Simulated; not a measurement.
The numbers below are computed, except where a source is named.
Species: Ti4+. Configuration: [Ne] 3s2 3p5 4s1 (not the ground configuration).

Code: a radial shooting solver on a logarithmic mesh with Libxc functionals. Model: non-relativistic Kohn-Sham, MS2 meta-GGA, spin-polarised, spherical densities, point nucleus; open shells are filled with parallel spins first; meta-GGA in the generalised Kohn-Sham scheme.

Energy parts (hartree):
| part | energy |
|---|---|
| total | -843.92935 |
| kinetic | 843.26125 |
| electron-nucleus | -1956.79929 |
| Hartree | 309.51925 |
| exchange-correlation | -39.91056 |

Orbitals (lengths in bohr, moments of r in powers of bohr; <r^-3> diverges for s and p1/2; r(max) is where P^2 peaks; r(90%) holds 90 % of the orbital's charge):
| orbital | occ. | eigenvalue (hartree) | r(max) | <r> | r(90%) | <r^-3> |
|---|---|---|---|---|---|---|
| 1s up | 1 | -180.7148 | 0.04613 | 0.07011 | 0.125 | - |
| 1s down | 1 | -180.6957 | 0.04613 | 0.07010 | 0.125 | - |
| 2s up | 1 | -22.25058 | 0.2702 | 0.3257 | 0.505 | - |
| 2s down | 1 | -22.24276 | 0.2704 | 0.3256 | 0.505 | - |
| 2p up | 3 | -18.90295 | 0.2209 | 0.2903 | 0.476 | 257.9 |
| 2p down | 3 | -18.88159 | 0.2211 | 0.2903 | 0.476 | 257.6 |
| 3s up | 1 | -4.59455 | 0.8540 | 0.9602 | 1.42 | - |
| 3s down | 1 | -4.50665 | 0.8568 | 0.9651 | 1.42 | - |
| 3p up | 3 | -3.65513 | 0.8717 | 1.002 | 1.51 | 34.21 |
| 3p down | 2 | -3.56898 | 0.8744 | 1.006 | 1.52 | 33.86 |
| 3d up | 0 | -2.22147 | 0.8499 | 1.089 | 1.75 | 3.349 |
| 3d down | 0 | -2.13789 | 0.8473 | 1.086 | 1.75 | 3.384 |
| 4s up | 1 | -1.51392 | 2.192 | 2.347 | 3.33 | - |
| 4s down | 0 | -1.39599 | 2.198 | 2.362 | 3.35 | - |
| 4p up | 0 | -1.26528 | 2.359 | 2.545 | 3.64 | 6.221 |

The highest occupied level is 4s up at -41.196 eV. The configuration is held as typed, so some empty levels lie below it. The electron density at the nucleus is 7158 e/bohr^3. Virial ratio -V/T = 2.00079. The spin density at the nucleus is 8.436 e/bohr^3 (1s -0.200, 2s 0.393, 3s 0.669, 4s 7.574), a Fermi contact field of 442 T. The density falls to 0.001 e/bohr^3 at r = 3.47 bohr.

Run on one thread of a shared host, so times are rough (Intel(R) Xeon(R) Platinum 8259CL CPU @ 2.50GHz): 0.23 s of CPU time, 0.23 s wall, 17 iterations on 2476 mesh points.
